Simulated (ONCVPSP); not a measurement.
**An odd input for ONCVPSP 4.0.1 (Fe)**

Command:

```bash
oncvpsp.x < Fe.dat > Fe.out
```

Input:

```
# ATOM AND REFERENCE CONFIGURATION
# atsym  z   nc   nv     iexc    psfile
  Fe 26.00    5    2        4      upf
#
#   n    l    f
    1    0    2.00
    2    0    2.00
    2    1    6.00
    3    0    2.00
    3    1    6.00
    3    2    6.00
    4    0    1.00
#
# PSEUDOPOTENTIAL AND OPTIMIZATION
# lmax
    2
#
#   l,   rc,      ep,       ncon, nbas, qcut
    0    2.05    0.00    4    8    3.30
    1    2.05    0.18    4    9   25.00
    2    1.70    0.00    4    8    8.20
#
# LOCAL POTENTIAL
# lloc, lpopt,  rc(5),   dvloc0
    4    5    1.40    4.00
#
# VANDERBILT-KLEINMAN-BYLANDER PROJECTORs
# l, nproj, debl
    0    2    3.50
    1    2    0.90
    2    2    2.00
#
# MODEL CORE CHARGE
# icmod, fcfact, rcfact
    2    0.45    1.05
#
# LOG DERIVATIVE ANALYSIS
# epsh1, epsh2, depsh
   -2.00    5.00    0.02
#
# OUTPUT GRID
# rlmax, drl
    6.00    0.01
#
# TEST CONFIGURATIONS
# ncnf
    4
# nvcnf
#   n    l    f
    2
    3    2    6.00
    4    0    2.00
#
    2
    3    2    6.00
    4    0    0.00
#
    2
    3    2    5.00
    4    0    0.00
#
    3
    3    2    5.00
    4    0    2.00
    4    1    1.00
#
```

This is an input that runs to its end, with one change: qcut of l = 1 set to 25.00. The unchanged file is no sound one. Note: no bound ghost flagged; GHOST(+) flagged for s at 103.5 eV.

Task: How does the run end?

Result: The program stops during the generation: "ERROR pspot: first pseudo wave function has node, program will stop". Messages: WARNING scattering state with energy 0.05000000; WARNING wellstate: moderately localized bound state found for n= 4 l= 1; WARNING will be used for the first projector.

```
         0.00001     0.00027       19.68

Calculating optimized projector #   2

 for l=   0

    Fraction of norm inside rc  0.114686
    Optimizing pswf for qcut=   3.30 a_B^-1,  ecut=   5.43 Ha
    Residual kinetic energy error=  1.02D-01 Ha

    Energy error per electron        Cutoff
         Ha          eV             Ha
         0.01000     0.27211       10.53
         0.00100     0.02721       21.18
         0.00010     0.00272       41.46
         0.00001     0.00027       47.68

WARNING wellstate: moderately localized bound state found for n= 4 l=  1
WARNING scattering state with energy  0.05000000
WARNING will be used for the first projector

   Wellstate for l =  1  n =  5
     eigenvalue =   0.0500
     asymptotic potential =   0.5500
     half-point radius =  9.1915

   Wellstate for l =  1  n =  5
     eigenvalue =   0.9500
     asymptotic potential =   1.4500
     half-point radius =  3.6619

Calculating optimized projector #   1

 for l=   1

    Fraction of norm inside rc  0.081783
    Optimizing pswf for qcut=  25.00 a_B^-1,  ecut= 312.50 Ha
    Residual kinetic energy error= -2.28D+09 Ha
 ERROR pspot:  first pseudo wave function has node,          program will stop
 ERROR pspot: try changing psp parameters for this l
```

Cost: of two timed runs behind this (1 unconverged or failed), the shorter lasted 1.1 s of wall time and the longer 6 s, on one thread (processor not recorded).
